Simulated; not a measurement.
Consider the atomization: `C/[C]([GeH3])=C\F` → 3 C• + F• + Ge• + 7 H•.

Computed with an electronic-structure code on PBE0-D4/def2-TZVP structures; ΔE is electronic, products minus reactants. CCSD(T)/CBS adds triple-zeta CCSD(T) − MP2 to the extrapolated MP2 energy (def2 sets, frozen cores). This one scheme is used for every species, atoms too. DFT in def2-TZVPP. B3LYP here is the variant with VWN-RPA as its local correlation; programs differ in this. Open shells (•) are unrestricted, without spin–orbit coupling. Spin–orbit coupling would lower the free atoms: a little for C, F; clearly for Ge. For Ge outer-core shells are correlated without core-valence functions, so the limit isn't a true one: a few kJ/mol of doubt a bond, and 10 to 20 or more in all where bonds break to atoms. Scalar relativity is left out up to krypton.

| level | ΔE (kcal/mol) |
| --- | --- |
| PBE0-D4 | 1053.9 |
| B3LYP-D4 | 1049.0 |
| ωB97X-V | 1053.4 |
| PBE | 1065.8 |
| B3LYP | 1040.0 |
| CCSD(T)/def2-TZVPP | 1029.8 |
| HF/def2-QZVPP | 772.4 |
| MP2/CBS(def2) | 1063.7 |

Problem. What does CCSD(T)/CBS give? (An estimate is asked.)

Solution. The calculation gave: +1051.6 kcal/mol. The listed levels differ from it by 2.3, -2.6, 1.8, 14.2, -11.6, -21.8, -279.2, 12.1 kcal/mol.

Largest T1 diagnostic among the species: 0.012.

From PBE to PBE0 (25 % exact exchange), in def2-TZVPP and without D4, ΔE moves by −16.7 kcal/mol: exact exchange takes away binding that semilocal exchange gives to molecules. The D4 term adds +9.0 kcal/mol with B3LYP and +4.7 kcal/mol with PBE0; it sums over pairs of atoms, weighted by their polarisabilities, and B3LYP, whose exchange is more repulsive, gets the larger term.

For atomizations the MP2-based limit and the directly extrapolated one differ by several kJ/mol either way, and by 10 to 25 for some Ge, Se and Sn compounds, so smaller differences from it don't rank the levels.

Wall-clock times of runs on species here (12 atoms): PBE0-D4/def2-TZVPP single point, 4 s; B3LYP-D4/def2-TZVPP single point, 6.5 s; wB97X-V/def2-TZVPP single point, 11 s; MP2/def2-QZVPP single point, 36 s; PBE0-D4/def2-TZVP relaxation, 83 s; CCSD(T)/def2-TZVPP single point, 6.5 min. They ran on 4 threads of Arm Neoverse V1. The hosts were shared, so the times are rough. The program was a development build.
